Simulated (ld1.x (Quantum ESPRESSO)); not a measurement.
# Plane-wave convergence, ultrasoft potential for Tc

technetium, ultrasoft, made with ld1.x (Quantum ESPRESSO) 7.5 (PBE, scalar-relativistic). Core [Ar] 3d10 4s2, reference 4p6 4d5.5 5s1.5 5p0. Waves: 5s (bound): rcut 3.05, rcutus 3.25 bohr; 5s channel at 4.05 Ry: rcut 3.05, rcutus 3.25 bohr; 4p (bound): rcut 1.55, rcutus 1.80 bohr; 5p (bound, empty): rcut 1.55, rcutus 1.80 bohr; 4d (bound): rcut 1.40, rcutus 1.95 bohr; 4d channel at 2.55 Ry: rcut 1.40, rcutus 1.95 bohr. Local part: all-electron potential smoothed inside 1.90 bohr (lloc = -2). Core correction: a·sin(br)/r model core inside 1.15 bohr. Augmentation charge: PSQ, inside the norm-conserving radii.

The pseudo-atom Hamiltonian at the reference potential is diagonalised in spherical Bessel functions j_l(qr) that vanish at 20 bohr, with q² up to the cutoff. All-electron valence levels (Ry): 5s -0.3377, 4p -3.2218, 5p -0.0868, 4d -0.4058.

Q: How do the lowest levels (Ry) of each channel move with the cutoff, and are there ghosts?

A:

```csv
cutoff (Ry),s #1,s #2,s #3,p #1,p #2,d #1,d #2,f #1,f #2,Σ f·Δε (mRy)
8,-0.3377,0.0051,0.1099,-2.7835,-0.0520,-0.1352,0.0612,0.1074,0.2272,4118.0
12,-0.3675,-0.3377,0.0054,-3.1006,-0.0655,-0.3048,0.0573,0.1074,0.2272,1283.3
18,-1.6537,-0.3377,0.0052,-3.2058,-0.0741,-0.3889,0.0562,0.1074,0.2272,188.9
25,-1.6707,-0.3377,0.0052,-3.2208,-0.0802,-0.4035,0.0560,0.1074,0.2272,18.8
30,-1.7040,-0.3377,0.0052,-3.2212,-0.0839,-0.4053,0.0559,0.1074,0.2272,6.4
40,-1.7243,-0.3377,0.0052,-3.2216,-0.0866,-0.4056,0.0559,0.1074,0.2272,2.8
50,-1.7244,-0.3377,0.0052,-3.2218,-0.0867,-0.4057,0.0559,0.1074,0.2272,0.6
60,-1.7244,-0.3377,0.0052,-3.2218,-0.0868,-0.4058,0.0559,0.1074,0.2272,0.5
400,-1.7247,-0.3377,0.0052,-3.2218,-0.0868,-0.4058,0.0559,0.1074,0.2272,0.0
```

Result: ghost state, extra bound levels that the all-electron valence spectrum of the same l lacks: s at -23.5 eV (a true bound ghost makes a file unfit for plane-wave use); 10 mRy is reached at 30 Ry and 1 mRy at 50 Ry.

Run time: the calculation behind this needed 1.9 s of wall time on one thread (processor not recorded).
